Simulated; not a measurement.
Molecule: C4H11NSi, charge 0, multiplicity 1. 
Coordinates optimised at B3LYP-D3(BJ)/def2-TZVP:
```
N
C 1 1.4543
H 2 1.0906 1 110.11
H 2 1.0929 3 107.86 1 121.02
H 2 1.0993 3 108.02 4 116.09
C 1 1.4590 2 114.24 3 175.90
H 6 1.0943 1 108.30 2 171.26
H 6 1.0998 7 106.80 1 119.78
C 6 1.5021 7 108.78 8 117.94
C 9 1.3257 6 124.64 7 -118.10
H 10 1.0825 9 121.86 6 179.51
H 10 1.0846 11 116.84 9 179.65
H 9 1.0865 10 120.14 11 -1.30
Si 1 1.7217 2 120.66 3 -26.52
H 14 1.4816 1 107.94 2 164.31
H 14 1.4817 15 111.10 7 145.29
H 14 1.4922 15 107.40 16 116.90
```

Total electronic energies in hartree. Correlated levels leave the core frozen unless marked. No spin-orbit coupling. Non-relativistic. CBS(X,Y): correlation extrapolated as X^-3; Hartree-Fock from the larger set. [CCSD(T)-MP2]/basis is that difference in the basis named.

| level | program | energy (Eh) |
|---|---|---|
| BHLYP-D3(BJ)/def2-TZVPD | unnamed code + dftd3 | -503.23933 |
| r2SCANh-D4/def2-TZVPD | unnamed code + dftd4 | -503.18505 |
| r2SCANh/def2-TZVPD | unnamed code | -503.18102 |
| RPA@PBE/cc-pV(T+d)Z | unnamed code | -502.99033 |
| MP2/6-31G | unnamed code | -501.59295 |
| MP2/cc-pV(D+d)Z | unnamed code | -502.08161 |
| CCSD(T)/cc-pV(Q+d)Z | unnamed code | -502.52811 |
| RI-MP2/CBS(aug-cc-pV(T+d)Z,aug-cc-pV(Q+d)Z)+[CCSD(T)-MP2]/aug-cc-pV(D+d)Z | unnamed code | -502.5873 |
| CCSD(T)/CBS(cc-pV(T+d)Z,cc-pV(Q+d)Z) | unnamed code | -502.5700 |

Totals of different functionals don't rank their quality; only differences between species are comparable.
